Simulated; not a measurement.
Worked example: C2H5F + IBr → C2H4FI + HBr

Species: C2H5F `CCF`, singlet; IBr, singlet; C2H4FI `CC(F)I`, singlet; HBr (hydrogen bromide), singlet. The partners trade H for I: C–H and Br–I bonds give way to C–I and Br–H.

Shapes, held fixed at every level: PBE0-D4/def2-TZVP. Programs: an electronic-structure code. The zero-point and thermal change to 298 K, harmonic and unscaled (PBE0-D4/def2-TZVP), is -10.8 kJ/mol.

At CCSD(T)/def2-TZVPP; 1 Eh = 2625.50 kJ/mol:

```
species   energy (Eh)
  C2H5F   -178.810117
    IBr  -2869.846064
 C2H4FI   -475.350074
    HBr  -2573.308574
```

Problem. Work out ΔH(298 K) of the reaction at this level.

Solution. 
1. Products less reactants: (-475.350074) + (-2573.308574) − [(-178.810117) + (-2869.846064)] = -0.002467 Eh = -6.5 kJ/mol.
2. With the thermal change: -6.5 + (-10.8) = -17.3 kJ/mol.

Other levels give -24.8 (MP2/def2-TZVPP) to -5.9 kJ/mol (wB97M-V/def2-TZVPP). No measured value is set beside it here. For atoms past krypton def2 sets carry core potentials with scalar relativity. Relativity is left out for Br. Outer-core shells of Br, I are correlated in most correlated rows, in sets that cover them unevenly.

Run times: 28 timed runs behind this (inputs of 2 to 8 atoms) needed 0.45 s to 3.1 min of wall time each (median 2.4 s), on 2 to 4 threads of AMD EPYC 7R13 or Arm Neoverse V2 (where recorded). Some hosts were shared, so the times are rough. The program was a development build.
